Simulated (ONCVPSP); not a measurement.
Pseudopotential generation for Ra (Z = 88): ONCV, LDA (Perdew-Zunger), scalar-relativistic.

```
Element                 : Ra
Generator               : ONCVPSP 4.0.1
Type                    : optimised norm-conserving Vanderbilt (ONCV)
Functional              : LDA (Perdew-Zunger)
Relativity              : scalar-relativistic
Frozen core             : [Xe] 4f14 5d10
Valence charge          : 10
Reference configuration : 6s2 6p6 7s2
Partial waves           : 6s+7s: rc 2.50 bohr, ncon 3, nbas 6, qcut 5 1/bohr, 2 projectors; 6p: rc 3.05 bohr, ncon 4, nbas 7, qcut 4.5 1/bohr, 2 projectors, debl 0.4 Ha; d scattering state at 0.26 Ha: rc 2.50 bohr, ncon 3, nbas 6, qcut 3.5 1/bohr, local
Local potential         : the d channel
Core correction         : Teter function, fcfact 2.5, rcfact 1.75
```

In the p channel the program set the typed energies aside and used -0.614, 0.250 Ha. In the d channel the program set the typed energies aside and used 0.050 Ha.

Poles of the logarithmic derivatives, all-electron (AE) and pseudo (PS). s: poles at -1.0, 3.3 (AE) and -1.0, 3.4 (PS) Ha. p: poles at -0.4, 2.4 (AE) and -0.4, 2.3 (PS) Ha. d: poles at -2.5, 1.4 (AE) and 1.3 (PS) Ha. Test radii: s 2.54, p 3.10, d 2.54 bohr.

* Cutoffs needed: 8.4 Ha and 10 Ha (the cutoffs (Ha) at which the residual kinetic energy of the hardest occupied pseudo-wave falls to 1 and 0.1 mHa per electron)
* Ghost test: no bound ghost flagged; GHOST(+) flagged for s at 307.5 eV
* Largest excitation error: -15 meV (all-electron minus pseudo) for 6s2 6p6 7s0, out of 4 test configurations
* rms error of d²Exc/dni dnj: 5.99 mHa without and 0.89 mHa with the model core

The ONCVPSP run behind this took 3.1 s on one thread (processor not recorded).
